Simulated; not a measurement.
The numbers below are computed, except where a source is named.
Task: The einsteinium ion Es23+, 76 electrons, occupied as [Xe] 4f14 5d8 (the NIST ground configuration). Code: a radial shooting solver on a logarithmic mesh with Libxc functionals. Model: Dirac Kohn-Sham, LB94 model potential, spin-unpolarised, spherical densities, finite nucleus; open shells fill j = l - 1/2 first; Fermi nuclear charge, rms radius 5.85 fm (estimated from 0.836 A^(1/3) + 0.57 fm).

Spin-orbit splittings of the eigenvalues, e(l+1/2) - e(l-1/2), with zeta = 2 splitting/(2l+1) and mean radii in bohr:

shell  occ.  splitting (eV)  zeta (eV)  <r> j=l-1/2  <r> j=l+1/2
2p        6            5589       3726      0.04014      0.05139
3p        6            1312      874.8       0.1226       0.1426
3d       10           254.3      101.7       0.1224       0.1282
4p        6           355.3      236.8       0.2799       0.3179
4d       10           63.83      25.53       0.3113       0.3222
4f       14           17.90      5.115       0.3037       0.3088
5p        6           101.0      67.36       0.5754       0.6438
5d        8               ?          ?       0.6796       0.6985

Estimate the 5d splitting.

Result: 16.77 eV (zeta = 6.708 eV).

The calculation behind this took 0.2 s on one thread (processor not recorded).
